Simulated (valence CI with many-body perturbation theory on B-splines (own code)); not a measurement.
Questions on Ac XIX

Computed by relativistic CI+MBPT: three valence electrons over a frozen Dirac-Fock core [Xe] 4f14, a basis of 9 s, 9 p, 10 d, 8 f, 5 g, 3 h, 1 i functions for each j, with the one-electron correlation potential Σ1 (screened to all orders), the two-electron term Σ2, the three-electron term Σ3, Breit, model QED; selected single and double excitations, second order for the rest (own B-spline code, finite nucleus).

No measured levels were compared; by estimate terms of the open shell hold to 2 to 4 % of their energy, and close levels can change places. The list stops below the first excitations out of the core. Only levels of the ground parity were solved; by the run's estimate the other parity begins above the list, which can be wrong where configurations are misplaced.

Levels are named by their leading jj configuration (3d3/2^4 stands for four electrons in 3d with j = 3/2), which in mixed levels can hold well under half, so a name can repeat and another be missing.

Rates and lifetimes use the calculated energies. Strong lines usually hold to 10 to 20 %, long lifetimes can be off by a factor of two.

**Question.** What is the ground level?

**Answer.** (5d3/2^3) J=3/2, composition 53 % 5d3 4F + 34 % 5d3 2D + 9 % 5d3 2P, g = 0.669.

**Question.** How well does LS coupling describe the low levels?

**Answer.** Among the lowest 19 levels the leading LS term, summed over configurations, holds 58 % on average. For single configurations the figures are 58 % in LS and 94 % in jj coupling. Terms mix most in the J = 3/2 level at 61350 cm⁻¹, where the leading one holds 40 %.

**Question.** Name the longest-lived excited levels whose lifetime is computed, and their main decay.

**Answer.** (5d3/2^2 5d5/2) J=9/2 at 68579 cm⁻¹ lives 14.1 s, mostly by M1 to (5d3/2^2 5d5/2) J=7/2.

**Question.** What is the ionisation energy?

**Answer.** 417.28 eV; NIST lists 416 ± 3 eV (theoretical).

Run time: the calculation behind this took 71 s of wall time on one thread of Arm Neoverse V2. The host was shared, so the time is rough.
